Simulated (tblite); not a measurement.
C$_{4}$H$_{12}$AlN$_{2}$, doublet, at a GFN2-xTB geometry (such geometries of metal compounds can be far from the true shape) (the spin is typed, not shown lowest); GFN1-xTB in tblite 0.6.0.

tblite was given this input:
```
$ tblite run mol.xyz --method gfn1 --charge 0 --spin 1 --guess eeq --json tblite.json --no-restart

# file mol.xyz
19

Al    -0.77400190    -0.09563900    -0.20362177
N     -0.24218619     1.63728664    -0.04041159
C     -0.88518620     2.72949024    -0.74749863
C      0.87059856     2.09110412     0.76983589
H     -1.27488723     3.48063640    -0.05002821
H     -0.18730929     3.23012582    -1.42984491
H     -1.71644896     2.32762751    -1.33204292
H      1.64875133     2.56056482     0.15527260
H      0.54411526     2.82192820     1.51967494
H      1.30118226     1.23093388     1.28334899
N      0.14904019    -1.64879616     0.01590706
C     -0.48795083    -2.89916095     0.38625844
C      1.58498074    -1.78768221    -0.12383049
H     -0.30737920    -3.67614803    -0.36622903
H     -0.11576717    -3.26757525     1.35011259
H     -1.56488558    -2.73308329     0.46880066
H      2.05071581    -2.10344278     0.81797056
H      1.83969778    -2.52737403    -0.89254956
H      2.00160812    -0.82282692    -0.41446220
```

Question: Predict the main parts of the log of this tblite run.

Answer: 
```
xTB calculator
 | screened Coulomb repulsion
 | Coulomb electrostatics
 |  * isotropic Klopman-Ohno-Mataga-Nishimoto electrostatics
 |  * onsite third-order electrostatics
 | DFT-D3(BJ) dispersion correction

halogen bonding energy    0.0000000000000E+00 Eh
repulsion energy          2.4884270522733E-01 Eh
dispersion energy        -7.0514822408423E-03 Eh
number of electrons       4.1000000000000E+01 e
integral cutoff           4.0000000000000E+01 bohr

------------------------------------------------------------
  cycle        total energy    energy error   density error
------------------------------------------------------------
      1     -22.48518482348  -2.2726976E+01   4.9306578E-01
      2     -22.53008156476  -4.4896741E-02   3.1263296E-01
      3     -22.51666452044   1.3417044E-02   8.3922884E-02
      4     -22.53421741024  -1.7552890E-02   2.2822731E-02
      5     -22.53535207689  -1.1346666E-03   2.3340189E-03
      6     -22.53535468941  -2.6125182E-06   1.4081066E-03
      7     -22.53536049239  -5.8029859E-06   2.8760444E-04
      8     -22.53536052072  -2.8328635E-08   4.8582981E-05
      9     -22.53536052870  -7.9753484E-09   4.9246720E-06
------------------------------------------------------------

electronic energy        -2.2777151751684E+01 Eh
total energy             -2.2535360528697E+01 Eh

Post processing:
 | Mayer-Wiberg bond orders

[Info] JSON dump of results written to 'tblite.json'
```
